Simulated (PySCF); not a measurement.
The aim was a calculation of C2H7N, charge +1, doublet, geometry from GFN2-xTB (a state made from the parent by changing its charge; the spin is typed, not shown lowest) with HF/def2-SVP in PySCF.

PySCF was given this input:
```python
from pyscf import gto, scf

mol = gto.Mole()
mol.atom = '''
C     1.21345303    0.27761551    0.17430656
N     0.03751869   -0.26276197   -0.35002414
C    -1.24784022   -0.03678500    0.14650277
H     1.92869828   -0.51779860    0.43796710
H     1.01682614    0.90235343    1.04484140
H     1.75201387    0.86309442   -0.58857406
H     0.12435315   -0.87090672   -1.16013127
Hh    -1.73453079   -0.98553706    0.42546873
H    -1.90726403    0.36768397   -0.63793418
H    -1.23640431    0.63546126    1.00367526
'''
mol.basis = 'def2-svp'
mol.charge = 1
mol.spin = 1
mol.verbose = 4
mol.build()

mf = scf.UHF(mol)
mf.kernel()
```

What the program printed (banner, timings and long lists left out):

```
Traceback (most recent call last):
  File "input.py", line 20, in <module>
  File "site-packages/pyscf/gto/mole.py", line 2558, in build
  File "site-packages/pyscf/gto/mole.py", line 394, in format_atom
  File "site-packages/pyscf/gto/mole.py", line 394, in <listcomp>
  File "site-packages/pyscf/gto/mole.py", line 373, in str2atm
  File "site-packages/pyscf/data/elements.py", line 1218, in _atom_symbol
RuntimeError: Unsupported atom symbol HH
```

Problem. Diagnose this run.

Solution. The element symbol of atom 8 was typed as Hh. The program stops before any SCF cycle: `RuntimeError: Unsupported atom symbol HH`. Mend: type H.
```diff
-Hh    -1.73453079   -0.98553706    0.42546873
+    H    -1.73453079   -0.98553706    0.42546873
```
The mended run converges to -133.88602 Eh.
